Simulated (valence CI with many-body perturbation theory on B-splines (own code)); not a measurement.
Bh67+: one-electron terms

Computed by relativistic CI+MBPT: four valence electrons over a frozen Dirac-Fock core [Kr], a basis of 7 s, 7 p, 8 d, 6 f, 4 g, 1 h functions for each j, with the one-electron correlation potential Σ1, the two-electron term Σ2, the three-electron term Σ3, Breit, model QED; selected CI, second order for the rest, scaled by the run's own slope (own B-spline code, finite nucleus).

No measured spectrum was set against this ion. As an estimate, large intervals hold to a few tenths of a per cent, small ones and those within an open d or f shell to about a per cent. Excitations out of the core, of the other parity, are not computed and may begin above about 235 eV (a cautious bound); beyond it only levels of the ground parity were kept, without lifetimes.

These are the spectroscopic orbitals of the CI (the correlating ones are not listed), shaped by the core and the other valence electrons. h is the expectation value of the core's Dirac-Fock operator, without the valence repulsion; Σ1 is computed up to l = 3 at one energy for each symmetry, that of its lowest orbital but kept below the first core excitation, so for empty shells it is not the orbital's own correlation shift; Breit and QED include the response of the core.

```
Orbital  h (hartree)  Σ1 (cm⁻¹)  Breit (cm⁻¹)  QED (cm⁻¹)  ⟨r⟩ (bohr)
  5s1/2      -136.73     -14072         29644       21174      0.3992
  6s1/2      -89.792      -5678         15537       11404      0.6075
  7s1/2      -63.512      -2991          9005        6791      0.8605
  5p1/2      -132.99     -14979         45058        4162      0.3975
  6p1/2       -87.75      -6228         24197        2280      0.6087
  7p1/2      -62.277      -3322         13952        1370      0.8647
  5p3/2       -121.2     -10867         20158        4535      0.4389
  6p3/2      -81.368      -4854         11231        2556      0.6581
  7p3/2      -58.431      -2679          7978        1564      0.9230
  4d3/2      -190.16     -26851         42686       -2375      0.2450
  5d3/2      -115.76     -13442         19365        -810      0.4291
  6d3/2      -78.372      -6288         10652        -411      0.6558
  4d5/2       -185.3     -24621         27178        -190      0.2530
  5d5/2      -113.49     -12965         12593         147      0.4387
  6d5/2      -77.113      -5994          7022         111      0.6673
  4f5/2      -172.84     -50984         17430       -2984      0.2255
  5f5/2      -107.99     -13280          7763       -1173      0.4182
  4f7/2      -171.29     -40838          7539       -1888      0.2290
  5f7/2      -107.23     -12207          3437        -673      0.4221
  5g7/2      -103.08                      581        -612      0.3833
  5g9/2      -102.77                     -702        -379      0.3854
```

Among the shells of the start configuration 4d4, Σ1 is largest in size for 4d3/2, where it is 0.064 % of h.

Lowest root of each symmetry, sizes in configuration state functions:

| J | Parity | Roots | Reference | Variational | Second order | Change by selected CI (cm⁻¹) | Change by second order (cm⁻¹) |
| --- | --- | --- | --- | --- | --- | --- | --- |
| 0 | even | 5 | 34 | 5645 | 13554 | -7091 | -1 |
| 1 | even | 4 | 58 | 11294 | 41994 | -5888 | -5 |
| 2 | even | 8 | 105 | 17667 | 61828 | -7389 | -7 |
| 3 | even | 6 | 98 | 17914 | 74652 | -7462 | -8 |
| 4 | even | 7 | 110 | 18020 | 75948 | -6967 | -7 |
| 5 | even | 2 | 81 | 13216 | 71053 | -6341 | -8 |
| 6 | even | 2 | 68 | 10524 | 58270 | -6680 | -7 |
| 1 | odd | 2 | 98 | 13419 | 48529 | -9802 | -6 |
| 2 | odd | 2 | 140 | 13850 | 93953 | -7784 | -10 |
| 3 | odd | 2 | 155 | 16577 | 111660 | -8734 | -10 |
| 4 | odd | 2 | 144 | 15693 | 94250 | -6545 | -8 |
| 5 | odd | 1 | 116 | 11902 | 65102 | -7275 | -21 |

Timing: the run behind this took 44 s on one thread of Intel Xeon at 2.3 GHz. The host was shared with other jobs, which can slow a run.
